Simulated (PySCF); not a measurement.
**From orbital energies to the Hartree-Fock energy**

System: C$_{2}$H, charge -1, singlet, at a GFN2-xTB geometry. Level: HF/def2-SVPD (PySCF). Sums are taken with unrounded values, so a last digit can differ.

Occupied orbital energies (Eh, each doubly occupied): -10.95220, -10.94714, -0.71840, -0.44517, -0.15161, -0.12166, -0.12166. One-electron energy -144.84138 Eh, nuclear repulsion 19.73719 Eh.

**Question.** Work out the total energy, and say why twice the sum of orbital energies isn't the electronic energy.

**Answer.** Twice the sum of the occupied levels is -46.91569 Eh. It holds the one-electron energy once and the electron-electron energy twice, since each pair is counted from both sides: 2Σε = E1 + 2 E2. So E2 = (-46.91569 - (-144.84138))/2 = 48.96285 Eh, and E = E1 + E2 + E_nuc = -76.14134 Eh. PySCF's converged energy is -76.14134 Eh.
